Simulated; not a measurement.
Values are calculated unless marked as measured or tabulated.
Md77+, 24 electrons, occupied as [Ar] 3d6 (the NIST ground configuration).

Level of theory: scalar-relativistic Kohn-Sham, PBE, spin-unpolarised, spherical densities, point nucleus (a radial shooting solver on a logarithmic mesh with Libxc functionals).

Energy parts (Ry):
total: -58009.4043
kinetic: 74443.6122
electron-nucleus: -138370.2892
Hartree: 6565.4170
exchange-correlation: -648.1443

Orbitals (lengths in bohr, moments of r in powers of bohr; r(max) is where P^2 peaks):
| orbital | occ. | eigenvalue (Ry) | <r^2> | r(max) |
|---|---|---|---|---|
| 1s | 2 | -11236.07 | 0.0001974 | 0.006740 |
| 2s | 2 | -2535.811 | 0.002892 | 0.04134 |
| 2p | 6 | -2112.418 | 0.002739 | 0.03649 |
| 3s | 2 | -950.4460 | 0.01757 | 0.1160 |
| 3p | 6 | -832.1949 | 0.01922 | 0.1204 |
| 3d | 6 | -754.2000 | 0.01568 | 0.09785 |

The highest occupied level is 3d at -10261.4 eV. For comparison, the ionisation energy in NIST's Atomic Spectra Database is 10220 eV (theoretical). In exact Kohn-Sham theory the highest level is minus the ionisation energy, but local and semilocal functionals leave it too shallow, through self-interaction and a potential that decays too fast; potentials with the right tail come closer. Summed over all electrons, <r^2> = 0.2671 bohr^2, which gives a Langevin (diamagnetic) susceptibility term of -0.212 x 10^-6 cm^3/mol.

Beside tabulated values, note that spin-unpolarised runs miss the spin-polarisation part of the exchange energy of open shells, and scalar-relativistic runs lack spin-orbit coupling.

Timing: the run behind this took 0.09 s of wall time on one thread (processor not recorded).
